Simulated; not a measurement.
Problem. Neutral radium, [Rn] 7s2. Calculated with a radial shooting solver on a logarithmic mesh with Libxc functionals: non-relativistic Kohn-Sham, PBE, spin-polarised, spherical densities, point nucleus. Every spin shell is full or empty, so the densities are truly spherical. Functionals are evaluated on that one density, not self-consistently. Rank these orbital-free kinetic functionals by their error against the exact value of the orbitals, and give that value: Thomas-Fermi, von Weizsacker, TF + vW, TF + vW/9, TF + vW/5, LC94, revAPBEK, Pearson, LKT, PG1, DePristo-Kress, Ernzerhof.

Solution. Exact: 23093.3 hartree. From best to worst, with 100 (|E| - |E exact|)/|E exact| (equal figures are ties): LC94 +0.04, DePristo-Kress -0.19, revAPBEK +0.19, Ernzerhof -0.45, TF + vW/9 -0.65, Pearson -0.79, TF + vW/5 +2.40, Thomas-Fermi -4.46, PG1 +11.96, LKT +15.36, TF + vW +29.82, von Weizsacker -65.72.

Timing: the run behind this took 0.3 s on one thread (processor not recorded).
